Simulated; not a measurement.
Reactions of `C[SiH](F)B[SiH3]`.

Computed with an electronic-structure code on PBE0-D4/def2-TZVP structures; ΔE is electronic, products minus reactants. CBS: MP2 limit from def2 TZ/QZ plus the TZ coupled-cluster correction, frozen cores. This one scheme is used for every species. DFT in def2-TZVPP. For Se outer-core shells are correlated without core-valence functions, which leaves a few kJ/mol of doubt a bond. Scalar relativity is left out up to krypton. One conformer a species, not always the lowest.

```json
{"reaction": "`C[SiH](F)B[SiH3]` + `CB(N)O` → `COB(C)N` + `F[SiH2]B[SiH3]`", "CCSD(T)/CBS(def2) (kJ/mol)": "105"}
{"reaction": "`C[SiH](F)B[SiH3]` + `C=N` → `C=NB[SiH3]` + `C[SiH2]F`", "CCSD(T)/CBS(def2) (kJ/mol)": "-148"}
{"reaction": "`C[SiH](F)B[SiH3]` + CH₃SH → `CSB[SiH3]` + `C[SiH2]F`", "CCSD(T)/CBS(def2) (kJ/mol)": "?"}
{"reaction": "`C[SiH](F)B[SiH3]` + `BO` → `BOB[SiH3]` + `C[SiH2]F`", "CCSD(T)/CBS(def2) (kJ/mol)": "-121"}
{"reaction": "`C[SiH](F)B[SiH3]` + `[SiH3]S` → `[SiH3]BS[SiH3]` + `C[SiH2]F`", "CCSD(T)/CBS(def2) (kJ/mol)": "-119"}
{"reaction": "`C[SiH](F)B[SiH3]` + `OCO` → `OCOB[SiH3]` + `C[SiH2]F`", "CCSD(T)/CBS(def2) (kJ/mol)": "?"}
{"reaction": "`C[SiH](F)B[SiH3]` + `CB(O)[SeH]` → `COB(C)[SeH]` + `F[SiH2]B[SiH3]`", "CCSD(T)/CBS(def2) (kJ/mol)": "94"}
```

Question: Fill in the missing values. (An estimate is asked.)

Answer: The calculation gave: `C[SiH](F)B[SiH3]` + CH₃SH → `CSB[SiH3]` + `C[SiH2]F`: -135.9 kJ/mol; `C[SiH](F)B[SiH3]` + `OCO` → `OCOB[SiH3]` + `C[SiH2]F`: -152.0 kJ/mol.

Largest T1 diagnostic: 0.017, for `C=NB[SiH3]`.

Wall times of runs on species here (5 to 13 atoms): PBE0-D4/def2-TZVPP single point (17 runs), 0.35 to 12 s each; PBE0-D4/def2-TZVP vibrational analysis (14 runs), 7.5 s to 3.7 min each. They ran on 2 to 4 threads of various AMD EPYC, Arm Neoverse and Intel Xeon processors (where recorded). Some hosts were shared, so the times are rough. The program was a development build.
